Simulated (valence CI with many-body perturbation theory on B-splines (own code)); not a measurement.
## E1 transitions of Pa LXXXIV

Level of theory: valence CI with perturbative core correlation (CI+MBPT): six valence electrons over a frozen Dirac-Fock core [He], a basis of 9 s, 9 p, 8 d, 6 f, 3 g, 1 h functions for each j, with the one-electron correlation potential Σ1, the two-electron term Σ2, the three-electron term Σ3, Breit, model QED; selected CI, second order for the rest, scaled by the run's own slope (own B-spline code, finite nucleus).

The last digits are not significant, and no measured levels were compared; by estimate large intervals hold to a few tenths of a per cent, small ones and those within an open d or f shell to about a per cent. Among the levels kept, up to 1900 cm⁻¹ of a level comes from second order outside the variational space, and about a tenth of that is noise between levels of different J, which matters for small intervals.

Lines 151 to 200 of 229 in falling wavelength, among levels below 142570 × 10³ cm⁻¹, chosen from the strongest by gf and those to the six lowest levels. Wavelengths and rates use the calculated energies. Electric multipoles are in the length gauge with retardation, E1 and E2 with the static RPA response of the core. Weak lines are less certain than strong ones. Lines between different terms over intervals too small for the method are left out, as are lines whose strength nearly cancels. The highest levels of a list are the least certain.

Levels are named by their leading jj configuration (3d3/2^4 stands for four electrons in 3d with j = 3/2), which in mixed levels can hold well under half, so a name can repeat and another be missing. Letters in brackets count levels of one name in rising energy.

```csv
λ vac (nm),Upper,Lower,A (s⁻¹),log gf,Branch %
0.1245,(2s^2 2p1/2^2 2p3/2 3p3/2) J=3,(2s 2p1/2^2 2p3/2^3) J=2,4.20e+10,-4.17,0.3
0.1245,(2s^2 2p1/2^2 2p3/2 3p3/2) J=1,(2s 2p1/2^2 2p3/2^3) J=2,1.21e+11,-4.07,0.7
0.1240,(2s^2 2p1/2^2 2p3/2 3p3/2) J=2,(2s 2p1/2^2 2p3/2^3) J=2,6.07e+10,-4.16,0.4
0.1162,(2s^2 2p1/2^2 2p3/2 3d3/2) J=2,(2s^2 2p1/2 2p3/2^3) J=2,1.35e+10,-4.86,0.0
0.1161,(2s^2 2p1/2^2 2p3/2 3d3/2) J=3,(2s^2 2p1/2 2p3/2^3) J=2,2.55e+09,-5.44,0.0
0.1160,(2s^2 2p1/2^2 2p3/2 3d3/2) J=1,(2s^2 2p1/2 2p3/2^3) J=2,4.01e+10,-4.61,0.0
0.1160,(2s^2 2p1/2^2 2p3/2 3d3/2) J=2,(2s^2 2p1/2 2p3/2^3) J=1,5.63e+10,-4.25,0.0
0.1159,(2s^2 2p1/2^2 2p3/2 3d3/2) J=1,(2s^2 2p1/2 2p3/2^3) J=1,1.62e+09,-6.01,0.0
0.1158,(2s^2 2p1/2^2 2p3/2 3d3/2) J=0,(2s^2 2p1/2 2p3/2^3) J=1,2.63e+10,-5.28,0.3
0.1134,(2s^2 2p1/2^2 2p3/2 3d5/2) J=2,(2s^2 2p1/2 2p3/2^3) J=2,3.30e+09,-5.50,0.0
0.1132,(2s^2 2p1/2^2 2p3/2 3d5/2) J=2,(2s^2 2p1/2 2p3/2^3) J=1,5.19e+08,-6.30,0.0
0.1132,(2s^2 2p1/2^2 2p3/2 3d5/2) J=3,(2s^2 2p1/2 2p3/2^3) J=2,3.94e+09,-5.28,0.0
0.1130,(2s^2 2p1/2^2 2p3/2 3d5/2) J=1,(2s^2 2p1/2 2p3/2^3) J=2,3.38e+09,-5.71,0.0
0.1128,(2s^2 2p1/2^2 2p3/2 3d5/2) J=1,(2s^2 2p1/2 2p3/2^3) J=1,8.05e+09,-5.34,0.0
0.09929,(2s^2 2p1/2 2p3/2^2 3p1/2) J=1 [a],(2s 2p1/2^2 2p3/2^3) J=1,2.52e+11,-3.95,8.0
0.09924,(2s^2 2p1/2 2p3/2^2 3p1/2) J=2 [a],(2s 2p1/2^2 2p3/2^3) J=1,1.04e+10,-5.11,0.2
0.09862,(2s^2 2p1/2 2p3/2^2 3p1/2) J=2 [b],(2s 2p1/2^2 2p3/2^3) J=1,1.34e+12,-3.01,15.4
0.09852,(2s^2 2p1/2 2p3/2^2 3p1/2) J=1 [b],(2s 2p1/2^2 2p3/2^3) J=1,1.09e+11,-4.32,2.0
0.09839,(2s^2 2p1/2 2p3/2^2 3p1/2) J=1 [a],(2s 2p1/2^2 2p3/2^3) J=2,2.48e+09,-5.97,0.1
0.09833,(2s^2 2p1/2 2p3/2^2 3p1/2) J=2 [a],(2s 2p1/2^2 2p3/2^3) J=2,1.29e+11,-4.03,2.5
0.09822,(2s^2 2p1/2 2p3/2^2 3p1/2) J=3,(2s 2p1/2^2 2p3/2^3) J=2,1.64e+11,-3.78,2.4
0.09797,(2s^2 2p1/2 2p3/2^2 3p1/2) J=0,(2s 2p1/2^2 2p3/2^3) J=1,2.44e+12,-3.45,28.5
0.09773,(2s^2 2p1/2 2p3/2^2 3p1/2) J=2 [b],(2s 2p1/2^2 2p3/2^3) J=2,2.24e+12,-2.80,25.8
0.09763,(2s^2 2p1/2 2p3/2^2 3p1/2) J=1 [b],(2s 2p1/2^2 2p3/2^3) J=2,1.13e+11,-4.31,2.0
0.09644,(2s 2p1/2^2 2p3/2^2 3s) J=2 [a],(2s 2p1/2^2 2p3/2^3) J=1,6.62e+13,-1.34,9.4
0.09589,(2s 2p1/2^2 2p3/2^2 3s) J=3,(2s 2p1/2^2 2p3/2^3) J=2,1.12e+14,-0.96,81.1
0.09576,(2s^2 2p1/2^2 2p3/2 3s) J=1,(2s^2 2p1/2^2 2p3/2^2) J=0,2.25e+14,-1.03,28.7
0.09564,(2s 2p1/2^2 2p3/2^2 3s) J=1 [a],(2s 2p1/2^2 2p3/2^3) J=1,6.29e+13,-1.59,14.6
0.09559,(2s 2p1/2^2 2p3/2^2 3s) J=2 [a],(2s 2p1/2^2 2p3/2^3) J=2,6.04e+14,-0.38,86.2
0.09556,(2s 2p1/2^2 2p3/2^2 3s) J=1 [b],(2s 2p1/2^2 2p3/2^3) J=1,5.61e+14,-0.64,65.2
0.09549,(2s 2p1/2^2 2p3/2^2 3s) J=2 [b],(2s 2p1/2^2 2p3/2^3) J=1,9.86e+13,-1.17,35.7
0.09546,(2s^2 2p1/2 2p3/2^2 3s) J=2 [a],(2s^2 2p1/2 2p3/2^3) J=2,2.62e+13,-1.75,14.8
0.09534,(2s^2 2p1/2 2p3/2^2 3s) J=1 [a],(2s^2 2p1/2 2p3/2^3) J=2,1.14e+14,-1.33,14.2
0.09533,(2s^2 2p1/2 2p3/2^2 3s) J=2 [a],(2s^2 2p1/2 2p3/2^3) J=1,9.18e+13,-1.20,52.1
0.09529,(2s^2 2p1/2 2p3/2^2 3s) J=3,(2s^2 2p1/2 2p3/2^3) J=2,1.14e+14,-0.96,49.4
0.09525,(2s 2p1/2^2 2p3/2^2 3s) J=0,(2s 2p1/2^2 2p3/2^3) J=1,3.29e+14,-1.35,79.8
0.09523,(2s^2 2p1/2^2 2p3/2 3s) J=2,(2s^2 2p1/2^2 2p3/2^2) J=2,3.37e+14,-0.64,100.0
0.09521,(2s^2 2p1/2 2p3/2^2 3s) J=1 [a],(2s^2 2p1/2 2p3/2^3) J=1,5.68e+14,-0.63,70.5
0.09520,(2s^2 2p1/2 2p3/2^2 3s) J=2 [b],(2s^2 2p1/2 2p3/2^3) J=2,6.01e+14,-0.39,80.7
0.09514,(2s^2 2p1/2^2 2p3/2 3s) J=1,(2s^2 2p1/2^2 2p3/2^2) J=2,5.59e+14,-0.64,71.3
0.09507,(2s^2 2p1/2 2p3/2^2 3s) J=2 [b],(2s^2 2p1/2 2p3/2^3) J=1,8.09e+13,-1.26,10.9
0.09480,(2s 2p1/2^2 2p3/2^2 3s) J=1 [a],(2s 2p1/2^2 2p3/2^3) J=2,2.79e+14,-0.95,64.9
0.09472,(2s 2p1/2^2 2p3/2^2 3s) J=1 [b],(2s 2p1/2^2 2p3/2^3) J=2,1.30e+14,-1.28,15.1
0.09469,(2s^2 2p1/2 2p3/2^2 3s) J=1 [b],(2s^2 2p1/2 2p3/2^3) J=2,2.84e+14,-0.94,61.7
0.09465,(2s 2p1/2^2 2p3/2^2 3s) J=2 [b],(2s 2p1/2^2 2p3/2^3) J=2,1.74e+13,-1.93,6.3
0.09459,(2s^2 2p1/2 2p3/2^2 3s) J=0,(2s^2 2p1/2 2p3/2^3) J=1,3.44e+14,-1.34,99.9
0.09457,(2s^2 2p1/2 2p3/2^2 3s) J=1 [b],(2s^2 2p1/2 2p3/2^3) J=1,5.65e+13,-1.64,12.3
0.09074,(2s 2p1/2^2 2p3/2^2 3p1/2) J=3,(2s^2 2p1/2 2p3/2^3) J=2,7.01e+10,-4.22,0.0
0.09073,(2s 2p1/2^2 2p3/2^2 3p1/2) J=2 [a],(2s^2 2p1/2 2p3/2^3) J=2,1.53e+11,-4.03,0.0
0.09062,(2s 2p1/2^2 2p3/2^2 3p1/2) J=2 [a],(2s^2 2p1/2 2p3/2^3) J=1,4.20e+11,-3.59,0.1
```

(1) How does gf follow from A for the line at 0.09507 nm?

## Answers

(1) gf = 1.4992 × (2J+1)_upper × A / σ², with σ = 105185096 cm⁻¹ and 2J+1 = 5: gf = 0.0548.

Cost: the run behind this needed 7.2 min of wall time on one thread of Intel Xeon at 2.3 GHz. The host was shared with other jobs.
